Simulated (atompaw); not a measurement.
## Building the PAW (atompaw) potential for Fe (LDA (PW92), scalar-relativistic).

```json
{
  "Element": "Fe (Z = 26)",
  "Generator": "atompaw 4.2.0.5",
  "Type": "PAW",
  "Functional": "LDA (PW92)",
  "Relativity": "scalar-relativistic",
  "Frozen core": "[Ne]",
  "Valence charge": "16",
  "Reference configuration": "3s2 3p6 3d6 4s1.5 4p0 (charge +0.5)",
  "Partial waves": "3s (bound): rc 0.90 bohr; 4s (bound): rc 1.80 bohr; 3p (bound): rc 1.20 bohr; 4p (bound, empty): rc 1.80 bohr; 3d (bound): rc 1.45 bohr; 3d channel at -0.25 Ry: rc 1.80 bohr",
  "Local potential": "troulliermartins scheme with l = 3 at 0 Ry, radius 1.60 bohr",
  "Core correction": "smooth core density matched at 0.95 bohr",
  "Augmentation charge": "sinc compensation charge, radius 1.80 bohr; PAW radius 1.80 bohr; waves and projectors: custom polynom vanderbiltortho"
}
```

All-electron outer shells of the reference configuration (LDA (PW92), scalar-relativistic, ld1.x):

```
shell  level (eV)  outermost node (bohr)  outermost maximum (bohr)
   2p     -702.05                      –                      0.18
   3s      -97.62                   0.33                      0.70
   3p      -64.04                   0.30                      0.72
   3d      -11.83                      –                      0.71
   4s       -8.93                   1.00                      2.32
   4p       -4.33                   1.10                      3.02
```

Problem. Estimate the cutoffs (Ry, on a coarse ladder) from which the occupation-weighted sum of valence levels, in a spherical-Bessel basis at the reference potential, stays within 10 and 1 mRy of its value at 400 Ry.

Solution. 80 Ry and 140 Ry.

Problem. Does the potential have ghost states?

Solution. No extra level below or beside the all-electron valence levels (s, p, d, f tested).

Problem. Is the overlap operator S = 1 + Σ q|β⟩⟨β| positive definite (Bessel basis up to 400 Ry)?

Solution. Yes: its lowest eigenvalue is 0.07 (d channel).

Run time: the atompaw run behind this took 3 s on one thread (processor not recorded).
